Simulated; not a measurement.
A set of 12 reactions (redistribution), with CCSD(T)/CBS values in kJ/mol:

```
                                                                                     reaction      ΔE
                      `[CH3][In]([SiH3])[Cl]` + `FBBCl` → `FBB[SiH3]` + `[CH3][In]([Cl])[Cl]`    15.6
         `B[C](F)(Cl)[GeH3]` + `[OH][GeH]([OH])[OH]` → `[OH][GeH]([OH])[GeH3]` + `BC(O)(F)Cl`    82.6
`C[SiH](C)[SiH2]F` + `[SiH3][N]([SiH3])[GeH3]` → `C[SiH](C)[GeH3]` + `F[SiH2]N([SiH3])[SiH3]`   -94.2
                           `[OH][AlH][CH]=S` + `[SiH3]C#CS` → `[OH][AlH][C]#CS` + `[SiH3]C=S`   -19.0
                `BO[SiH](O)[SiH3]` + `FC1(F)N[SiH2]1` → `FC1([SiH3])N[SiH2]1` + `BO[SiH](O)F`  -211.5
        `C[Si](C)(F)[GaH2]` + `F/C=[C](\F)[AlH2]` → `C[Si](C)(F)[AlH2]` + `F/C=[C](/F)[GaH2]`    34.7
                `C[SiH](F)[SiH2]Cl` + `[BH2][AlH][OH]` → `B[SiH2][SiH](C)F` + `[OH][AlH][Cl]`   -99.2
`[F][Ge]([F])([Cl])[Cl]` + `O=C=[N][SnH2][F]` → `O=C=[N][Ge]([F])([Cl])[Cl]` + `[F][SnH2][F]`     4.0
                          `[SeH][SiH2][TeH]` + `[SiH3]BCl` → `ClB[SeH]` + `[SiH3][SiH2][TeH]`   -40.2
                  `[CH3][GeH]([F])[N]=C=O` + `B[SiH2]F` → `[CH3][GeH]([F])[SiH2]F` + `BN=C=O`   -73.9
      `[CH3][Al]([NH2])[OH]` + `O=[CH][AlH][OH]` → `[NH2][Al]([OH])[CH]=O` + `[CH3][AlH][OH]`    -3.2
                                   `[SiH3][SnH3]` + `F[Si]Cl` → `[SiH3][SnH2][Cl]` + `F[SiH]`    66.3
```

Isolated molecules relaxed with PBE0-D4/def2-TZVP; ΔE leaves out vibrations. CCSD(T)/CBS adds triple-zeta CCSD(T) − MP2 to the extrapolated MP2 energy (def2 sets, frozen cores). This one scheme is used for every species. Double bonds are as drawn, so ΔE can hold a change between cis and trans. Functionals use def2-TZVPP. B3LYP here is the variant with VWN-RPA as its local correlation; programs differ in this. Elements past krypton have def2 core potentials. For Ga, Ge, In, Se, Sn, Te outer-core shells are correlated without core-valence functions, which leaves a few kJ/mol of doubt a bond. Scalar relativity is left out up to krypton. One conformer a species, not always the lowest. Close contacts that the SMILES don't draw, and that count in the energies: Cl···B 2.11 Å in `B[C](F)(Cl)[GeH3]`; O···B 1.81 Å in `BC(O)(F)Cl`.

Task: Give the mean, mean absolute and largest difference (level minus CCSD(T)/CBS, kJ/mol) for: PBE-D4, PBE0-D4, ωB97X-V, B2PLYP, r2SCAN, PBE0, B3LYP, MP2/def2-TZVPP, SCS-MP2/def2-TZVPP, CCSD(T)/def2-TZVPP, MP2/def2-QZVPP, HF/CBS(def2), MP2/CBS(def2), CCSD/CBS(def2). (Best estimate.)

Result: Computed: 
```json
{"level": "PBE-D4", "mean": "0.3", "mean absolute": "9.6", "largest": "35.2"}
{"level": "PBE0-D4", "mean": "0.5", "mean absolute": "6.6", "largest": "28.2"}
{"level": "ωB97X-V", "mean": "1.2", "mean absolute": "4.3", "largest": "20.3"}
{"level": "B2PLYP", "mean": "0.1", "mean absolute": "2.7", "largest": "-6.3"}
{"level": "r2SCAN", "mean": "-0.9", "mean absolute": "6.3", "largest": "15.7"}
{"level": "PBE0", "mean": "0.5", "mean absolute": "6.8", "largest": "28.6"}
{"level": "B3LYP", "mean": "-0.5", "mean absolute": "4.8", "largest": "14.7"}
{"level": "MP2/def2-TZVPP", "mean": "1.1", "mean absolute": "3.6", "largest": "8.0"}
{"level": "SCS-MP2/def2-TZVPP", "mean": "1.5", "mean absolute": "2.5", "largest": "5.9"}
{"level": "CCSD(T)/def2-TZVPP", "mean": "1.4", "mean absolute": "3.1", "largest": "7.0"}
{"level": "MP2/def2-QZVPP", "mean": "0.2", "mean absolute": "3.2", "largest": "-12.8"}
{"level": "HF/CBS(def2)", "mean": "0.5", "mean absolute": "6.6", "largest": "-17.9"}
{"level": "MP2/CBS(def2)", "mean": "-0.3", "mean absolute": "3.3", "largest": "-14.5"}
{"level": "CCSD/CBS(def2)", "mean": "-0.2", "mean absolute": "1.4", "largest": "-3.3"}
```

The largest T1 diagnostic in the set is 0.017, for `BN=C=O` (customary mark 0.02).

CCSD(T)/CBS is a level of theory with its own doubt, and the functionals carry their triple-zeta basis error, so these figures describe this set and don't rank the functionals.

Wall times of runs on species here (3 to 14 atoms): PBE-D4/def2-TZVPP single point (48 runs), 0.45 to 5.5 s each on 2 to 4 threads, plus one NVIDIA H100 GPU for 2 of the runs; PBE0-D4/def2-TZVPP single point (48 runs), 0.4 to 7.5 s each on 2 to 4 threads, plus one NVIDIA H100 GPU for 2 of the runs; wB97X-V/def2-TZVPP single point (48 runs), 1.1 to 18 s each on 2 to 4 threads, plus one NVIDIA H100 GPU for 2 of the runs; MP2/def2-QZVPP single point (44 runs), 3.5 to 56 s each on 2 to 4 threads, plus one NVIDIA H100 GPU for 5 of the runs; CCSD(T)/def2-TZVPP single point (48 runs), 0.75 s to 24 min each on 2 to 4 threads, plus one NVIDIA H100 GPU for 6 of the runs; PBE0-D4/def2-TZVP vibrational analysis (41 runs), 3.7 s to 6.3 min each on 2 to 4 threads, plus one NVIDIA H100 GPU for one of the runs. They ran on various AMD EPYC, Arm Neoverse and Intel Xeon processors (where recorded). Some hosts and some GPUs were shared with other jobs. The program was a development build.
